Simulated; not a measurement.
Consider the redistribution: `OBN[SiH2]O` + `C[NH][ZnH]` → `O[SiH2][NH][ZnH]` + `CNBO`.

Program: an electronic-structure code. Geometries: PBE0-D4/def2-TZVP. ΔE: electronic, gas phase. CCSD(T)/CBS is the MP2 limit (def2-TZVPP, def2-QZVPP) plus CCSD(T) − MP2 in def2-TZVPP, frozen cores. Scalar relativity is left out up to krypton. One conformer a species, not always the lowest.

`OBN[SiH2]O`:

```xyz
11

O    -0.940   -1.294   -1.674
B    -0.679   -1.581   -0.370
N     0.021   -0.706    0.512
Si    0.645    0.869    0.234
O    -0.271    1.968    1.042
H    -0.606   -0.441   -1.965
H    -1.066   -2.639    0.036
H     0.121   -1.065    1.451
H     0.585    1.099   -1.236
H     2.053    0.985    0.695
H     0.136    2.804    1.276
```

`C[NH][ZnH]`:

```xyz
8

C    -0.021    1.086   -0.029
N     0.526   -0.250    0.002
Zn   -0.363   -1.825    0.053
H     0.266    1.642   -0.932
H    -1.114    1.055   -0.019
H     0.282    1.690    0.837
H     1.533   -0.245   -0.007
H    -1.107   -3.152    0.095
```

`O[SiH2][NH][ZnH]`:

```xyz
9

O    -1.227   -0.618    0.114
Si   -0.187    0.044   -1.017
N     1.118    0.394   -0.008
Zn    0.711    0.019    1.755
H    -2.167   -0.471    0.008
H     0.108   -0.929   -2.108
H    -0.892    1.204   -1.641
H     2.047    0.580   -0.347
H     0.489   -0.223    3.243
```

`CNBO`:

Z-matrix (Å, degrees):
```
C
N 1 1.440
H 1 1.095 2 112.0
H 1 1.091 2 109.1 3 119.3
H 1 1.095 2 112.0 3 -121.5
B 2 1.395 1 126.3 3 -119.4
H 2 1.009 1 115.2 3 60.6
O 6 1.374 2 118.7 1 -180.0
H 6 1.203 2 119.7 1 0.0
H 8 0.957 6 112.4 2 -180.0
```

```tsv
species	CCSD/CBS(def2) energy (Eh)
`OBN[SiH2]O`	-522.67012
`C[NH][ZnH]`	-1874.09226
`O[SiH2][NH][ZnH]`	-2200.38769
`CNBO`	-196.39350
```

Question: Work out ΔE.

Answer: ΔE = (-2200.38769) + (-196.39350) − (-522.67012) − (-1874.09226) = -0.01881 Eh = -11.8 kcal/mol. CCSD(T)/CBS gives -11.7 kcal/mol.

Largest T1 diagnostic among the species: 0.015.

In def2-TZVPP, CCSD(T) changes the Hartree–Fock value by +0.8 kcal/mol (the triples alone add +0.1 kcal/mol) and MP2 by +1.1 kcal/mol. From PBE to PBE0 (25 % exact exchange), in def2-TZVPP and without D4, ΔE moves by −1.1 kcal/mol.

Wall-clock times of runs on species here (8 to 11 atoms): PBE0-D4/def2-TZVPP single point (4 runs), 1.1 to 3.2 s each; MP2/def2-QZVPP single point (2 runs), 7.5 to 16 s each; PBE0-D4/def2-TZVP relaxation (4 runs), 7.5 to 35 s each; CCSD(T)/def2-TZVPP single point (2 runs), 25 to 87 s each; PBE0-D4/def2-TZVP vibrational analysis (3 runs), 44 s to 1.7 min each. They ran on 2 to 4 threads of various AMD EPYC, Arm Neoverse and Intel Xeon processors. The hosts were shared, and the program was a development build.
